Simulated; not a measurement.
The numbers below are computed, except where a source is named.
Isoelectronic series with 11 electrons, each ion in its NIST ground configuration. Level of theory: Dirac Kohn-Sham, PBE, spin-unpolarised, spherical densities, finite nucleus; Fermi nuclear charge, rms radius of each element as measured or else 0.836 A^(1/3) + 0.57 fm (a radial shooting solver on a logarithmic mesh with Libxc functionals). Total energies (hartree) and orbital eigenvalues (eV):

| ion | configuration | E (hartree) | 3s1/2 | 2p3/2 |
|---|---|---|---|---|
| In38+ | [Ne] 3s1 | -4612.08858 | -2596.022 | -5922.120 |
| Sb40+ | [Ne] 3s1 | -5028.17463 | -2865.696 | -6508.738 |
| I42+ | [Ne] 3s1 | -5464.07303 | -3149.868 | -7123.418 |
| Cs44+ | [Ne] 3s1 | -5920.1195 | -3448.790 | -7766.249 |
| La46+ | [Ne] 3s1 | -6396.6711 | -3762.733 | -8437.325 |
| Pr48+ | [Ne] 3s1 | -6894.1138 | -4091.987 | -9136.742 |
| Pm50+ | [Ne] 3s1 | -7412.8509 | -4436.862 | -9864.607 |
| Eu52+ | [Ne] 3s1 | -7953.3076 | -4797.684 | -10621.03 |
| Tb54+ | [Ne] 3s1 | -8516.0332 | -5174.846 | -11406.11 |
| Ho56+ | [Ne] 3s1 | -9101.4220 | -5568.685 | -12219.98 |
| Tm58+ | [Ne] 3s1 | -9710.1249 | -5979.660 | -13062.75 |
| Lu60+ | [Ne] 3s1 | -10342.6236 | -6408.172 | -13934.55 |
| Ta62+ | [Ne] 3s1 | -10999.7109 | -6854.772 | -14835.52 |
| Re64+ | [Ne] 3s1 | -11681.9636 | -7319.931 | -15765.78 |
| Ir66+ | [Ne] 3s1 | -12390.1304 | -7804.213 | -16725.49 |
| Au68+ | [Ne] 3s1 | -13125.0209 | -8308.228 | -17714.78 |
| Tl70+ | [Ne] 3s1 | -13887.4948 | -8832.628 | -18733.81 |
| Bi72+ | [Ne] 3s1 | -14678.4844 | -9378.119 | -19782.73 |
| At74+ | [Ne] 3s1 | -15499.0774 | -9945.502 | -20861.70 |

Cost: 19 timed runs behind this took 0.06 s of wall time each, on one thread (processor not recorded).
